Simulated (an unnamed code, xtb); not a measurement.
One start relaxed at several levels (xtb for GFN2-xTB, else the unnamed code in def2-TZVP; the unnamed code runs restricted): Cu2F2, start arrangement: linear.

```xyz
4

Cu    -0.4079    -0.8647    -0.9101
Cu     0.4079     0.8647     0.9101
F     -0.9920    -2.1027    -2.2133
F      0.9920     2.1027     2.2133
```
Charge 0, spin multiplicity 1.

The start has about D∞h symmetry, which a relaxation tends to keep; saddle points are then followed down their imaginary modes, and whether a run stops on one can hang on numerical noise. Bonds are judged by distance (1.2 times the sum of covalent radii, 1.32 for bridging hydrogen, 1.5 where pieces are held stiffly; atoms across a flat four-ring of two O, N, S or halogen bridges, and doubly bridged s-block atoms, are not joined).

```csv
level,first stationary point,lowering from it (kcal/mol),final structure,point group,Cu–F bonds (Å),lowest mode (cm⁻¹),"rough cost (core-s, shared machine)"
GFN2-xTB,"saddle of order 4, 90i, 90i, 89i, 89i cm⁻¹",29.0,"planar, 4 bonds (2 Cu with 2 neighbours, 2 F with 2 neighbours)",D2h,1.974,83,-
B3LYP (VWN5)-D3(BJ),minimum,0.0,"planar, 4 bonds (2 Cu with 2 neighbours, 2 F with 2 neighbours)",D2h,1.987 to 1.988,116,400
```

GFN2-xTB: Another start of this set ends 3.37 kcal/mol lower at this level (planar, 4 bonds (1 Cu with 2 neighbours, 1 Cu with 3 neighbours, 1 F with 1 neighbour, 1 F with 2 neighbours); Cs).
B3LYP (VWN5)-D3(BJ): The run left the line of its start without a push: numerical noise or an electronic solution of lower symmetry bent it.
